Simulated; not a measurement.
Problem. The table gives one normalised radial function P(r) = r R(r) of Ds in [Rn] 5f14 6d9 7s1 (r in bohr). Calculated with a radial shooting solver on a logarithmic mesh with Libxc functionals: scalar-relativistic Kohn-Sham, PBE, spin-polarised, spherical densities, point nucleus; open shells are filled with parallel spins first (spin-orbit coupling, left out, can overturn this in heavy ions).

| r | P |
|---|---|
| 0.002198 | 0.0178 |
| 0.002559 | 0.0223 |
| 0.003003 | 0.0281 |
| 0.003496 | 0.0349 |
| 0.004102 | 0.0438 |
| 0.004776 | 0.0540 |
| 0.005604 | 0.0670 |
| 0.006524 | 0.0815 |
| 0.007656 | 0.0994 |
| 0.008985 | 0.1197 |
| 0.01046 | 0.1409 |
| 0.01227 | 0.1644 |
| 0.01429 | 0.1864 |
| 0.01677 | 0.2068 |
| 0.01952 | 0.2204 |
| 0.02291 | 0.2244 |
| 0.02667 | 0.2138 |
| 0.0313 | 0.1825 |
| 0.03673 | 0.1268 |
| 0.04276 | 0.0507 |
| 0.05018 | -0.0489 |
| 0.05841 | -0.1506 |
| 0.06855 | -0.2449 |
| 0.0798 | -0.2976 |
| 0.09365 | -0.2880 |
| 0.109 | -0.2018 |
| 0.1279 | -0.0357 |
| 0.1501 | 0.1700 |
| 0.1748 | 0.3399 |
| 0.2051 | 0.4159 |
| 0.2388 | 0.3389 |
| 0.2802 | 0.1012 |
| 0.3262 | -0.2064 |
| 0.3828 | -0.4891 |
| 0.4457 | -0.5953 |
| 0.523 | -0.4612 |
| 0.6137 | -0.1007 |
| 0.7145 | 0.3427 |
| 0.8384 | 0.7669 |
| 0.9761 | 1.0201 |
| 1.145 | 1.0829 |
| 1.333 | 0.9745 |
| 1.565 | 0.7562 |
| 1.822 | 0.5248 |
| 2.138 | 0.3142 |
| 2.509 | 0.1642 |
| 2.921 | 0.0773 |
| 3.427 | 0.0298 |
| 3.99 | 0.0102 |
| 4.682 | 0.0027 |
| 5.451 | 0.0006 |
| 6.397 | 0.0001 |
| 7.447 | 0.0000 |
| 8.739 | 0.0000 |

Which n and l does it have? It may be an empty orbital.

Solution. n = 6, l = 1: the number of nodes gives n - l - 1 = 4, the rise at small r (about r^(l+1), flatter next to the nucleus through relativity) gives l, and the extent must fit the shell. The curve is that of 6p up; the table hardly tells the two spins apart. 6p up: eigenvalue -52.825 eV, 4 radial nodes at r = 0.0465, 0.132, 0.295, 0.636 bohr, <r> = 1.23 bohr, 90 % of the charge inside 1.76 bohr.

Timing: the run behind this needed 0.43 s of wall time on one thread of Arm Neoverse V2. The host was shared with other jobs.
